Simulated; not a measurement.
Results of a calculation; reference values are marked as such.
Species: Fm+. Configuration: [Rn] 5f12 7s1.

Code: a radial shooting solver on a logarithmic mesh with Libxc functionals. Model: scalar-relativistic Kohn-Sham, B86b exchange with PBE correlation, spin-polarised, spherical densities, finite nucleus; open shells are filled with parallel spins first (spin-orbit coupling, left out, can overturn this in heavy ions); Fermi nuclear charge, rms radius 5.89 fm (estimated from 0.836 A^(1/3) + 0.57 fm).

Energy parts (eV):
total: -944086.41
kinetic: 1153486.39
electron-nucleus: -2429240.84
Hartree: 346696.19
exchange-correlation: -15028.15

Orbitals (lengths in bohr, moments of r in powers of bohr; r(90%) holds 90 % of the orbital's charge):
| orbital | occ. | eigenvalue (eV) | <r^4> | r(90%) |
|---|---|---|---|---|
| 1s up | 1 | -142576.2 | 1.239e-07 | 0.0224 |
| 1s down | 1 | -142576.2 | 1.239e-07 | 0.0224 |
| 2s up | 1 | -27556.57 | 0.00001623 | 0.0790 |
| 2s down | 1 | -27556.55 | 0.00001623 | 0.0790 |
| 2p up | 3 | -22153.69 | 0.00001624 | 0.0789 |
| 2p down | 3 | -22153.68 | 0.00001624 | 0.0789 |
| 3s up | 1 | -7142.539 | 0.0005707 | 0.191 |
| 3s down | 1 | -7142.258 | 0.0005707 | 0.191 |
| 3p up | 3 | -5670.730 | 0.0007307 | 0.204 |
| 3p down | 3 | -5670.429 | 0.0007307 | 0.204 |
| 3d up | 5 | -4553.504 | 0.0005718 | 0.193 |
| 3d down | 5 | -4553.266 | 0.0005718 | 0.193 |
| 4s up | 1 | -1908.643 | 0.01106 | 0.399 |
| 4s down | 1 | -1908.463 | 0.01106 | 0.399 |
| 4p up | 3 | -1429.490 | 0.01609 | 0.439 |
| 4p down | 3 | -1429.343 | 0.01609 | 0.439 |
| 4d up | 5 | -1003.801 | 0.01976 | 0.464 |
| 4d down | 5 | -1003.635 | 0.01975 | 0.464 |
| 4f up | 7 | -573.3593 | 0.02008 | 0.467 |
| 4f down | 7 | -573.0916 | 0.02006 | 0.467 |
| 5s up | 1 | -442.9333 | 0.1801 | 0.799 |
| 5s down | 1 | -442.1063 | 0.1797 | 0.798 |
| 5p up | 3 | -289.4678 | 0.3068 | 0.913 |
| 5p down | 3 | -288.4129 | 0.3060 | 0.913 |
| 5d up | 5 | -143.9156 | 0.5924 | 1.08 |
| 5d down | 5 | -142.6941 | 0.5918 | 1.08 |
| 6s up | 1 | -67.1284 | 4.459 | 1.78 |
| 6s down | 1 | -66.0455 | 4.495 | 1.79 |
| 6p up | 3 | -32.1525 | 13.06 | 2.34 |
| 6p down | 3 | -31.2840 | 13.08 | 2.34 |
| 5f up | 7 | -12.3632 | 5.765 | 1.80 |
| 5f down | 5 | -11.1624 | 5.951 | 1.82 |
| 7s up | 1 | -9.9445 | 275.7 | 5.04 |
| 7s down | 0 | -8.9391 | 271.9 | 5.01 |
| 6d up | 0 | -6.5971 | 224.9 | 4.80 |
| 6d down | 0 | -5.6912 | 216.0 | 4.71 |
| 7p up | 0 | -5.4174 | 1073 | 7.09 |

The highest occupied level is 7s up at -9.944 eV. Summed over all electrons, <r^2> = 66.81 bohr^2, which gives a Langevin (diamagnetic) susceptibility term of -52.9 x 10^-6 cm^3/mol.

Timing: the run behind this needed 0.37 s (wall time) on one thread (processor not recorded).
